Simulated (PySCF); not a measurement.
Isomers of C7H11NO, from PySCF, PBE0-D3(BJ)/def2-SVP geometry optimisation, gas phase. One conformer each, no zero-point energy, no frequencies.

Question: Which is lowest in electronic energy at this level?
A. `[NH2:1][C:2](=[O:3])[C@@H:4]1[CH2:5][CH:6]=[CH:7][CH2:8][CH2:9]1` with H–N1–C2–O3 2° and 180°, N1–C2–C4–C5 -152°, C2–C4–C5–C6 -165°, C4–C5–C6–C7 13°, C6–C7–C8–C9 15°, C7–C8–C9–C4 -46°: A = 3329, B = 1118, C = 936.2 MHz, dipole 3.61 D
B. `[CH2:1]=[C:2]1[CH2:3][CH2:4][C@H:5]1[NH:6][C:7]([CH3:8])=[O:9]` with C4–C5–N6–C7 -117°, C5–N6–C7–C8 180°, C1–C2–C3–C4 151°, C2–C3–C4–C5 17°, C3–C4–C5–N6 -139°, C1–C2–C5–C4 -151°: A = 3231, B = 943.5, C = 840.4 MHz, dipole 3.43 D
C. `[O:1]=[CH:2][NH:3][C@H:4]1[CH2:5][C:6]12[CH2:7][CH2:8][CH2:9]2` with O1–C2–N3–C4 4°, C2–N3–C4–C5 -146°: A = 2423, B = 1518, C = 1128 MHz, dipole 3.38 D
D. `[O:1]=[CH:2][NH:3][C@@H:4]1[CH2:5][C@@H:6]2[CH2:7][CH2:8][C@H:9]12` with O1–C2–N3–C4 0°, C2–N3–C4–C5 -137°: A = 3865, B = 1012, C = 936.4 MHz, dipole 3.69 D
E. `[CH3:1][O:2][C@@H:3]1[CH2:4][CH2:5][CH2:6][C@H:7]1[C:8]#[N:9]` with C1–O2–C3–C4 -171°, O2–C3–C4–C5 -107°, C3–C4–C5–C6 -35°, C4–C5–C6–C7 43°, C5–C6–C7–C8 -161°: A = 1853, B = 1659, C = 970.1 MHz, dipole 3.09 D
F. `[CH2:1]=[CH:2][C:3](=[O:4])[N:5]([CH3:6])[CH:7]1[CH2:8][CH2:9]1` with C1–C2–C3–O4 5°, C2–C3–N5–C6 -170°, C3–N5–C7–C8 132°: A = 2542, B = 1307, C = 915.8 MHz, dipole 3.50 D

Answer: A. That is `NC(=O)[C@@H]1CC=CCC1`, 26.7 kcal/mol below the next.

```tsv
SMILES	mapped SMILES	E (Eh)	relative (kcal/mol)	relative (kJ/mol)	dipole (D)
NC(=O)[C@@H]1CC=CCC1	[NH2:1][C:2](=[O:3])[C@@H:4]1[CH2:5][CH:6]=[CH:7][CH2:8][CH2:9]1	-402.61488	0.0	0.0	3.61
C=C1CC[C@H]1NC(C)=O	[CH2:1]=[C:2]1[CH2:3][CH2:4][C@H:5]1[NH:6][C:7]([CH3:8])=[O:9]	-402.57231	26.7	111.8	3.43
CO[C@@H]1CCC[C@H]1C#N	[CH3:1][O:2][C@@H:3]1[CH2:4][CH2:5][CH2:6][C@H:7]1[C:8]#[N:9]	-402.56625	30.5	127.7	3.09
O=CN[C@@H]1C[C@@H]2CC[C@@H]21	[O:1]=[CH:2][NH:3][C@@H:4]1[CH2:5][C@@H:6]2[CH2:7][CH2:8][C@H:9]12	-402.56078	33.9	142.0	3.69
O=CN[C@H]1CC12CCC2	[O:1]=[CH:2][NH:3][C@H:4]1[CH2:5][C:6]12[CH2:7][CH2:8][CH2:9]2	-402.55969	34.6	144.9	3.38
C=CC(=O)N(C)C1CC1	[CH2:1]=[CH:2][C:3](=[O:4])[N:5]([CH3:6])[CH:7]1[CH2:8][CH2:9]1	-402.55191	39.5	165.3	3.50
```

As drawn, the lowest has an N–H bond, which the highest lacks; the highest has a three-membered ring, which the lowest lacks.

Cost: 6 timed runs behind this (PBE0-D3(BJ)/def2-SVP geometry optimisation; inputs of 20 atoms) took 99 s to 6.3 min of wall time each (median 2.8 min), on one thread of AMD EPYC 9R14 or Arm Neoverse V1 (where recorded). Some hosts were shared with other jobs, which can slow a run.
